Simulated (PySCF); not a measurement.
This PySCF input asks for the NMR shieldings of `[PH2][GeH2][CH2][O][GeH3]`, CH9Ge2OP; the geometry comes from GFN2-xTB.

```python
import basis_set_exchange as bse
import numpy as np
from pyscf import gto, dft
from pyscf.prop import nmr

atoms = """
P    -2.608444    1.387200    0.610739
Ge   -1.838764   -0.682162   -0.007805
C     0.064558   -0.659315   -0.626363
O     0.766150    0.098138    0.349010
Ge    2.515408    0.226418    0.355381
H    -2.355805    1.921405   -0.649267
H    -1.353708    1.745549    1.080532
H    -1.917071   -1.632952    1.163177
H    -2.696334   -1.334245   -1.075774
H     0.156827   -0.197756   -1.615120
H     0.463574   -1.674189   -0.699424
H     2.965977    0.887415   -0.919361
H     2.729627    1.065938    1.564443
H     3.107327   -1.151916    0.447667
"""
names = dict.fromkeys(["P", "Ge", "C", "O", "H"], "pcSseg-1")
basis = {el: gto.basis.parse(bse.get_basis(n, elements=[el], fmt="nwchem")) for el, n in names.items()}
mol = gto.M(atom=atoms, basis=basis, charge=0, verbose=0)
mf = dft.RKS(mol, xc="PBE0")
mf.grids.level = 2
mf.grids.alignment = dft.numint.BLKSIZE   # the property module wants whole blocks of grid points
mf.conv_tol = 1e-9
mf.kernel()

calc = nmr.RKS(mf)   # GIAO
C = mf.mo_coeff
Co = C[:, mf.mo_occ > 0]
resp = mf.gen_response(singlet=True, hermi=2)
def vind(x):   # induced exchange potential for any number of trial vectors
    d = np.einsum("pi,xij,qj->xpq", C, 2 * x.reshape(-1, C.shape[1], Co.shape[1]), Co, optimize=True)
    return np.einsum("xpq,pi,qj->xij", resp(d - d.transpose(0, 2, 1)), C, Co, optimize=True).ravel()
mo1, _ = nmr.rhf.solve_mo1(calc, with_cphf=vind)
sigma = calc.kernel(mo1)
for i, s in enumerate(sigma):   # ppm
    w = np.linalg.eigvalsh((s + s.T) / 2)
    print("%2d %-2s iso %8.1f  s11 %8.1f  s22 %8.1f  s33 %8.1f" % (i, mol.atom_pure_symbol(i), w.mean(), *w))
```

Task: What are the results?

Result: 
```
 0 P  iso    648.9  s11    584.8  s22    633.8  s33    728.2
 1 Ge iso   1495.2  s11   1345.4  s22   1527.4  s33   1612.9
 2 C  iso    122.3  s11     85.5  s22    105.5  s33    175.9
 3 O  iso    354.6  s11    322.9  s22    368.8  s33    372.1
 4 Ge iso   1392.4  s11   1256.9  s22   1281.5  s33   1638.8
 5 H  iso     30.8  s11     25.4  s22     27.3  s33     39.7
 6 H  iso     30.0  s11     22.9  s22     28.9  s33     38.1
 7 H  iso     27.6  s11     20.7  s22     22.9  s33     39.3
 8 H  iso     27.5  s11     20.8  s22     22.1  s33     39.6
 9 H  iso     27.9  s11     22.0  s22     28.5  s33     33.2
10 H  iso     27.7  s11     22.1  s22     28.9  s33     32.2
11 H  iso     27.0  s11     20.2  s22     22.9  s33     37.7
12 H  iso     27.0  s11     19.6  s22     23.2  s33     38.2
13 H  iso     27.0  s11     20.3  s22     22.8  s33     37.8
```

These numbers come from an equivalent density-fitted implementation of the same equations, which agrees with the script to about 0.01 ppm for H and up to a few tenths of a ppm for heavy atoms, so last digits may differ.

Relativistic effects, spin–orbit coupling among them, are left out; they matter for Ge and for the light atoms bonded to it.

Size and cost of the density-fitted run: 185 basis functions, 74 s wall time on 1 thread of an Intel Xeon, shared host; peak memory 0.79 GiB.
